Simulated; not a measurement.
Task: Ionisation of the californium ion Cf+, [Rn] 5f10 7s1, to [Rn] 5f10 as the strength of local exchange is varied. Method: scalar-relativistic Kohn-Sham, Slater X-alpha exchange (alpha = 2/3 is LDA exchange), no correlation, spin-unpolarised, spherical densities, finite nucleus; Fermi nuclear charge, rms radius 5.84 fm (estimated from 0.836 A^(1/3) + 0.57 fm); computed with a radial shooting solver on a logarithmic mesh with Libxc functionals.

alpha  E(Cf+) (hartree)  exchange (hartree)  IE (eV)  -e of the level emptied (eV)  <r> of it (bohr)
0.667       -32886.5719           -503.6343   11.635                    8.712 (7s)             3.613
0.699       -32910.9661           -528.2106   11.810                    8.886 (7s)             3.587
0.813       -32998.0263           -616.0684   12.448                    9.525 (7s)             3.499
0.888       -33055.4348           -674.1285   12.879                    9.960 (7s)             3.443
?           -32912.4914           -529.7479   11.821                    8.897 (7s)             3.586

Which alpha was used in the last row?

Result: alpha = 0.701. NIST Atomic Spectra Database: 12.0 +/- 0.4 eV (semi-empirical). The Delta-SCF value meets it near alpha = 0.73. Spin polarisation and multiplet splitting are left out, so open shells lie too high by an amount that depends on their filling. Spin-orbit splitting is averaged out at the scalar-relativistic level.

Beside tabulated values, note that spin-unpolarised runs miss the spin-polarisation part of the exchange energy of open shells, and scalar-relativistic runs lack spin-orbit coupling.

Run times: 10 timed runs behind this needed 0.17 to 0.19 s of wall time each (median 0.17 s), on one thread (processor not recorded).
